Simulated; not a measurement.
Relaxation of [Hf(OH)3]+ (intended: SMILES [OH][Hf+]([OH])[OH]; torsions set: O2-Hf1-O4-H5 = 90 deg, O2-Hf1-O6-H7 = 180 deg). Method: PBE0/def2-TZVP with def2 ECPs, restricted.

Input:
```yaml
crystal:
  periodic: [false, false, false]
  atoms:
    - { symbol: Hf, position_ang: [0.0688, -0.0738, -0.126] }
    - { symbol: O, position_ang: [1.585, -0.1008, -1.1796] }
    - { symbol: H, position_ang: [2.4846, -0.4164, -1.3338] }
    - { symbol: O, position_ang: [-0.395, -0.9094, 1.4564] }
    - { symbol: H, position_ang: [-0.2958, -0.6598, 2.3857] }
    - { symbol: O, position_ang: [-1.2868, 1.0025, -0.7979] }
    - { symbol: H, position_ang: [-2.1607, 1.1576, -0.4046] }
basis:
  gaussian: { orbitals: def2-TZVP }
hamiltonian:
  xc: pbe0
total_charge: 1
magnetization:
  spin_polarized: false
relax:
  f_tol: 0.004
  max_steps: 150
  escape_saddle: false
```

Output:

```
[...]
relax step   1: F+E_penalty+E_count = -7489.87201057 eV  Δ(F+E_penalty+E_count) = +0.000e0 eV  max|allowed force component| = 2.335e0 eV/Å  Δτ_max = 0.0000 Å  (29 SCF iters, accepted)
these checks for a lower state are left out or cut short: starts, cluster_reference, orbital_swaps, neighbouring_geometries, increment
integrals: 0.06 GiB planned
978 factors; their error is unknown
mean field: 0.55 GiB planned
mean field -7490.19091946 eV, -275.2594392563 hartree, gradient 2.0e-5 eV, S^2 0.000000; 0 other end points of the search recorded, 0 dependent functions left out
the calculation of the forces begins
reference -7490.19094969 eV, -275.2594403675 hartree; 19, 19 occupied and 132, 132 virtual orbitals, 978 factors
relax step   2: F+E_penalty+E_count = -7490.19091946 eV  Δ(F+E_penalty+E_count) = -3.189e-1 eV  max|allowed force component| = 1.029e0 eV/Å  Δτ_max = 0.1934 Å  (33 SCF iters, accepted)
these checks for a lower state are left out or cut short: starts, cluster_reference, orbital_swaps, neighbouring_geometries, increment
integrals: 0.06 GiB planned
978 factors; their error is unknown
mean field: 0.55 GiB planned
mean field evaluation 32: about -7490.3212 eV, gradient 1.7e-4 eV
mean field -7490.32121178 eV, -275.2642274108 hartree, gradient 2.4e-5 eV, S^2 0.000000; 0 other end points of the search recorded, 0 dependent functions left out
the calculation of the forces begins
reference -7490.32124236 eV, -275.2642285347 hartree; 19, 19 occupied and 132, 132 virtual orbitals, 978 factors
relax step   3: F+E_penalty+E_count = -7490.32121178 eV  Δ(F+E_penalty+E_count) = -1.303e-1 eV  max|allowed force component| = 8.989e-1 eV/Å  Δτ_max = 0.1660 Å  (34 SCF iters, accepted)
these checks for a lower state are left out or cut short: starts, cluster_reference, orbital_swaps, neighbouring_geometries, increment
integrals: 0.06 GiB planned
978 factors; their error is unknown
mean field: 0.55 GiB planned
mean field -7490.51641807 eV, -275.2714011096 hartree, gradient 1.4e-5 eV, S^2 0.000000; 0 other end points of the search recorded, 0 dependent functions left out
the calculation of the forces begins
reference -7490.51644903 eV, -275.2714022473 hartree; 19, 19 occupied and 132, 132 virtual orbitals, 978 factors
relax step   4: F+E_penalty+E_count = -7490.51641807 eV  Δ(F+E_penalty+E_count) = -1.952e-1 eV  max|allowed force component| = 6.422e-1 eV/Å  Δτ_max = 0.2000 Å  (34 SCF iters, accepted)
these checks for a lower state are left out or cut short: starts, cluster_reference, orbital_swaps, neighbouring_geometries, increment
integrals: 0.06 GiB planned
978 factors; their error is unknown
mean field: 0.56 GiB planned
mean field -7490.62892702 eV, -275.2755357373 hartree, gradient 1.2e-5 eV, S^2 0.000000; 0 other end points of the search recorded, 0 dependent functions left out
the calculation of the forces begins
reference -7490.62895810 eV, -275.2755368796 hartree; 19, 19 occupied and 132, 132 virtual orbitals, 978 factors
relax step   5: F+E_penalty+E_count = -7490.62892702 eV  Δ(F+E_penalty+E_count) = -1.125e-1 eV  max|allowed force component| = 1.550e-1 eV/Å  Δτ_max = 0.1997 Å  (33 SCF iters, accepted)
these checks for a lower state are left out or cut short: starts, cluster_reference, orbital_swaps, neighbouring_geometries, increment
integrals: 0.06 GiB planned
978 factors; their error is unknown
mean field: 0.56 GiB planned
mean field -7490.65193996 eV, -275.2763814471 hartree, gradient 1.1e-5 eV, S^2 0.000000; 0 other end points of the search recorded, 0 dependent functions left out
the calculation of the forces begins
reference -7490.65197111 eV, -275.2763825919 hartree; 19, 19 occupied and 132, 132 virtual orbitals, 978 factors
relax step   6: F+E_penalty+E_count = -7490.65193996 eV  Δ(F+E_penalty+E_count) = -2.301e-2 eV  max|allowed force component| = 1.734e-1 eV/Å  Δτ_max = 0.1587 Å  (34 SCF iters, accepted)
these checks for a lower state are left out or cut short: starts, cluster_reference, orbital_swaps, neighbouring_geometries, increment
integrals: 0.06 GiB planned
978 factors; their error is unknown
mean field: 0.56 GiB planned
mean field evaluation 64: about -7490.6544 eV, gradient 5.1e-5 eV
mean field -7490.65442948 eV, -275.2764729355 hartree, gradient 9.3e-6 eV, S^2 0.000000; 0 other end points of the search recorded, 0 dependent functions left out
the calculation of the forces begins
reference -7490.65446077 eV, -275.2764740855 hartree; 19, 19 occupied and 132, 132 virtual orbitals, 978 factors
relax step   7: F+E_penalty+E_count = -7490.65442948 eV  Δ(F+E_penalty+E_count) = -2.490e-3 eV  max|allowed force component| = 2.605e-1 eV/Å  Δτ_max = 0.0710 Å  (36 SCF iters, accepted)
these checks for a lower state are left out or cut short: starts, cluster_reference, orbital_swaps, neighbouring_geometries, increment
integrals: 0.06 GiB planned
978 factors; their error is unknown
mean field: 0.56 GiB planned
mean field -7490.65187345 eV, -275.2763790032 hartree, gradient 9.0e-6 eV, S^2 0.000000; 0 other end points of the search recorded, 0 dependent functions left out
the calculation of the forces begins
reference -7490.65190458 eV, -275.2763801470 hartree; 19, 19 occupied and 132, 132 virtual orbitals, 978 factors
relax step   8: F+E_penalty+E_count = -7490.65187345 eV  Δ(F+E_penalty+E_count) = +2.556e-3 eV  max|allowed force component| = 1.327e-1 eV/Å  Δτ_max = 0.0825 Å  (34 SCF iters, rejected (line search))
these checks for a lower state are left out or cut short: starts, cluster_reference, orbital_swaps, neighbouring_geometries, increment
integrals: 0.06 GiB planned
978 factors; their error is unknown
mean field: 0.56 GiB planned
mean field -7490.65992220 eV, -275.2766747894 hartree, gradient 1.6e-5 eV, S^2 0.000000; 0 other end points of the search recorded, 0 dependent functions left out
the calculation of the forces begins
reference -7490.65995339 eV, -275.2766759353 hartree; 19, 19 occupied and 132, 132 virtual orbitals, 978 factors
relax step   9: F+E_penalty+E_count = -7490.65992220 eV  Δ(F+E_penalty+E_count) = -5.493e-3 eV  max|allowed force component| = 4.678e-2 eV/Å  Δτ_max = 0.0412 Å  (29 SCF iters, accepted)
these checks for a lower state are left out or cut short: starts, cluster_reference, orbital_swaps, neighbouring_geometries, increment
integrals: 0.06 GiB planned
978 factors; their error is unknown
mean field: 0.56 GiB planned
mean field -7490.66061779 eV, -275.2767003515 hartree, gradient 9.2e-6 eV, S^2 0.000000; 0 other end points of the search recorded, 0 dependent functions left out
the calculation of the forces begins
reference -7490.66064898 eV, -275.2767014977 hartree; 19, 19 occupied and 132, 132 virtual orbitals, 978 factors
relax step  10: F+E_penalty+E_count = -7490.66061779 eV  Δ(F+E_penalty+E_count) = -6.956e-4 eV  max|allowed force component| = 1.064e-2 eV/Å  Δτ_max = 0.0195 Å  (29 SCF iters, accepted)
these checks for a lower state are left out or cut short: starts, cluster_reference, orbital_swaps, neighbouring_geometries, increment
integrals: 0.06 GiB planned
978 factors; their error is unknown
mean field: 0.56 GiB planned
mean field evaluation 96: about -7490.6607 eV, gradient 9.3e-6 eV
mean field -7490.66070606 eV, -275.2767035954 hartree, gradient 9.3e-6 eV, S^2 0.000000; 0 other end points of the search recorded, 0 dependent functions left out
the calculation of the forces begins
reference -7490.66073725 eV, -275.2767047418 hartree; 19, 19 occupied and 132, 132 virtual orbitals, 978 factors
relax step  11: F+E_penalty+E_count = -7490.66070606 eV  Δ(F+E_penalty+E_count) = -8.827e-5 eV  max|allowed force component| = 1.106e-3 eV/Å  Δτ_max = 0.0076 Å  (29 SCF iters, accepted)
integrals: 0.06 GiB planned
978 factors; their error is unknown
mean field: 0.56 GiB planned
mean field -7490.66070606 eV, -275.2767035954 hartree, gradient 5.5e-5 eV, S^2 0.000000; 1 other end points of the search recorded, 0 dependent functions left out
the calculation of the forces begins
reference -7490.66073725 eV, -275.2767047418 hartree; 19, 19 occupied and 132, 132 virtual orbitals, 978 factors
Total energy: -7490.66073725 eV, -275.2767047418 hartree
Atom 0 at    -0.237948    -0.546234    -0.276408 Å, force    -0.000172    -0.000005     0.000223 eV/Å
Atom 1 at     1.463020    -0.279224    -1.005895 Å, force     0.000905     0.000510    -0.000861 eV/Å
Atom 2 at     2.335527     0.029776    -1.254151 Å, force    -0.000257    -0.000386     0.000108 eV/Å
Atom 3 at    -0.176461    -0.864748     1.565166 Å, force     0.000588    -0.000181     0.001106 eV/Å
Atom 4 at    -0.066279    -0.829821     2.516489 Å, force    -0.000421    -0.000442    -0.000141 eV/Å
Atom 5 at    -1.422242     0.832103    -0.717281 Å, force    -0.000816     0.000700     0.000394 eV/Å
Atom 6 at    -1.895519     1.658048    -0.827719 Å, force     0.000173    -0.000195    -0.000829 eV/Å
Dipole moment:    -0.064703    -0.148157    -0.074529 e Å
```

Vibrations at the relaxed geometry, end of the output:

```
the calculation of the forces begins
reference -7490.66074542 eV, -275.2767050421 hartree; 19, 19 occupied and 132, 132 virtual orbitals, 978 factors
Total energy: -7490.66074727 eV, -275.2767051099 hartree
Atom 0 at    -0.237948    -0.546234    -0.276408 Å, force    -0.000300    -0.000267     0.000189 eV/Å
Atom 1 at     1.463020    -0.279224    -1.005895 Å, force     0.000901     0.000708    -0.000924 eV/Å
Atom 2 at     2.335527     0.029775    -1.254152 Å, force    -0.000269    -0.000399     0.000094 eV/Å
Atom 3 at    -0.176461    -0.864748     1.565166 Å, force     0.000492    -0.000117     0.001138 eV/Å
Atom 4 at    -0.066279    -0.829821     2.516489 Å, force    -0.000408    -0.000416    -0.000134 eV/Å
Atom 5 at    -1.422242     0.832103    -0.717281 Å, force    -0.000580     0.000683     0.000462 eV/Å
Atom 6 at    -1.895519     1.658048    -0.827719 Å, force     0.000166    -0.000193    -0.000825 eV/Å
Dipole moment:    -0.064703    -0.148157    -0.074530 e Å
Vibrations: 117.85 187.88 187.96 252.32 364.71 364.86 494.23 494.31 532.82 763.47 763.52 800.14 3922.84 3922.89 3934.82 cm⁻¹, zero-point energy 1.060352 eV
```

Outcome: the intended bonds are there; minimum. Spin–orbit coupling is left out, which matters for heavy atoms. Bonds are judged by distance (1.2 times the sum of covalent radii, 1.32 for bridging hydrogen, 1.5 where pieces are held stiffly; atoms across a flat four-ring of two O, N, S or halogen bridges, and doubly bridged s-block atoms, are not joined).
